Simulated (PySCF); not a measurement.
Ligand series L-Cu-X. Isolated molecules, 0 K electronic values unless said otherwise. One relaxed conformer stands for each flexible species; it need not be the lowest. Multiplicities are imposed; where one is given, others were not computed.

Method: B3LYP-D3(BJ)/def2-TZVP // TPSS-D3(BJ)/def2-SVP (PySCF). All candidates: neutral, multiplicity 1. B3LYP has the VWN-RPA correlation part, as in Gaussian. 

```
Quantity         Result
-------------  --------
HOMO–LUMO gap   4.22 eV
HOMO           -6.91 eV
LUMO           -2.70 eV
```

### Question
Identify which member has these values.
A. [Cu(H2O)(CH3)]
B. [Cu(C2H4)(CH3)]
C. [Cu(CO)(H)]
D. [Cu(CO)(CH3)]

### Answer
C, [Cu(CO)(H)]. The others give [Cu(CO)(CH3)]: 3.94 eV, -6.45 eV, -2.51 eV; [Cu(C2H4)(CH3)]: 4.01 eV, -5.85 eV, -1.84 eV; [Cu(H2O)(CH3)]: 4.36 eV, -5.53 eV, -1.17 eV
